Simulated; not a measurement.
An input meant for Dy(fmdH)3 (C₃H₉DyN₆) (charge 0, sextet; scaled by 1.25).

```yaml
crystal:
  periodic: [false, false, false]
  atoms:
    - {symbol: Dy, position_ang: [0.000515, -0.042715, -0.042107]}
    - {symbol: N, position_ang: [0.834204, -0.476060, 2.773365]}
    - {symbol: C, position_ang: [2.387815, 0.032956, 2.457949]}
    - {symbol: N, position_ang: [2.783632, 0.402308, 0.882859]}
    - {symbol: H, position_ang: [0.592083, -0.715701, 4.003474]}
    - {symbol: H, position_ang: [3.329252, 0.155049, 3.486261]}
    - {symbol: H, position_ang: [3.981080, 0.812831, 0.720392]}
    - {symbol: N, position_ang: [-2.785147, 0.876890, 0.397587]}
    - {symbol: C, position_ang: [-2.391581, 2.452874, 0.029582]}
    - {symbol: N, position_ang: [-0.837299, 2.771558, -0.475320]}
    - {symbol: H, position_ang: [-3.335535, 3.529195, 0.149139]}
    - {symbol: H, position_ang: [-3.335535, 3.479195, 0.149139]}
    - {symbol: H, position_ang: [-0.597113, 4.002194, -0.714278]}
    - {symbol: N, position_ang: [-0.365318, -2.848488, -0.903434]}
    - {symbol: C, position_ang: [0.003650, -2.483742, -2.485499]}
    - {symbol: N, position_ang: [0.372306, -0.901069, -2.847959]}
    - {symbol: H, position_ang: [-0.632800, -4.077348, -0.684673]}
    - {symbol: H, position_ang: [0.003957, -3.472284, -3.475417]}
    - {symbol: H, position_ang: [0.639753, -0.680410, -4.076510]}
basis:
  gaussian: {orbitals: def2-mTZVPP}
magnetization: {spin_polarized: true, initial_magnetization: 5}
hamiltonian: {xc: {name: PBE}, dispersion: d3bjatm}
scf: {lower_state_search: off}
```

```sh
$ dft run in.yaml --threads 4 --pin off --events-out ev --progress --plain --max-ram 6963MiB
```

Output, abridged:

```
Functional definition: PBE
basis functions trapped inside cores are left out: 1
2728 factors; their error is unknown
mean field evaluation 1: about -34841.7579 eV, gradient 5.2e2 eV
mean field evaluation 2: about -17185.1303 eV, gradient 2.3e3 eV
mean field evaluation 4: about -22101.1739 eV, gradient 2.4e3 eV
mean field evaluation 8: about -35918.7693 eV, gradient 1.3e2 eV
mean field evaluation 16: about -35992.0797 eV, gradient 1.6e1 eV
mean field evaluation 32: about -35992.4900 eV, gradient 1.4e-2 eV
mean field -35992.49461879 eV, -1322.6997806515 hartree, gradient 2.7e-6 eV, S^2 8.801762; 0 other end points of the search recorded, 0 dependent functions left out
reference -35992.49469205 eV, -1322.6997833435 hartree; 56, 51 occupied and 258, 263 virtual orbitals, 2728 factors
Total energy: -35992.92186618 eV, -1322.7154817034 hartree
Checks for a lower state left out: stability, starts, cluster_reference, orbital_swaps, neighbouring_geometries, increment
```

Q: Something in this input is off. What?

A: One atom was put on top of another. The run converged. The result belongs to that input, not to the species as meant.

Run time: the calculation behind this (19 atoms in its input) took 2.6 min of wall time on 4 threads of Intel Xeon at 2.8 GHz. The host was shared with other jobs. The program was a development build.
